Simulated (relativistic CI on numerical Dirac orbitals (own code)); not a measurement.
# Cn²⁺: what numerical and physical settings do to a radial Dirac CI calculation

Reference input:

```
atom Cn  Z=112  charge=2  electrons=110
nucleus A=285  rms_radius_fm=6.0716
hamiltonian dirac-coulomb  breit=on  qed=on  c_scale=1
orbitals kli  potential=per-configuration
slater_scale 1
correlation none
mixing on
grid step=0.0125 r_max=107.9
scf mixing=0.4 start=green max_iterations=150 tolerance=2e-08 node_fill=0.05
configurations
  [Rn] 5f14 6d9 7s
  [Rn] 5f14 6d10
  [Rn] 5f14 6d8 7s2
end
```

Computed lowest total energy -47190.31675 Ha, first excitation 509.7 cm⁻¹, 43 SCF steps. Runs with settings changed; * marks those that are bad on purpose (the QED terms keep the true α when c is scaled):

```tsv
Changed	Outcome	Lowest level	ΔE (Ha)	First excitation (cm⁻¹)	SCF steps	Message
speed of light × 10	converged	6d¹⁰ ¹S0	6230	90765.2	36	
nuclear radius 6.6787 fm, grid step 0.03, end of the grid at 323.7 bohr	converged	6d⁹7s ³D3	18.4	647.6	43	
node fill of the KLI weights 0.01, Breit term off, start potential bare	converged	6d⁹7s ³D3	-79.7	259.5	101	
start potential previous, end of the grid at 161.85 bohr	converged	6d⁹7s ³D3	1.03e-09	509.7	35	
iteration limit 1 *	not converged				1	SCF of 1s2 2s2 2p6 3s2 3p6 3d10 4s2 4p6 4d10 4f14 5s2 5p6 5d10 5f14 6s2 6p6 6d9 7s did not converge
Slater scale 0 *	converged	6d⁹7s ³D3	0.0177	0.5	43
```

With so few configurations and no correlation, terms lie too far apart (by 10 to 50 % near neutrality), their order can be wrong, and levels of other configurations are missing.
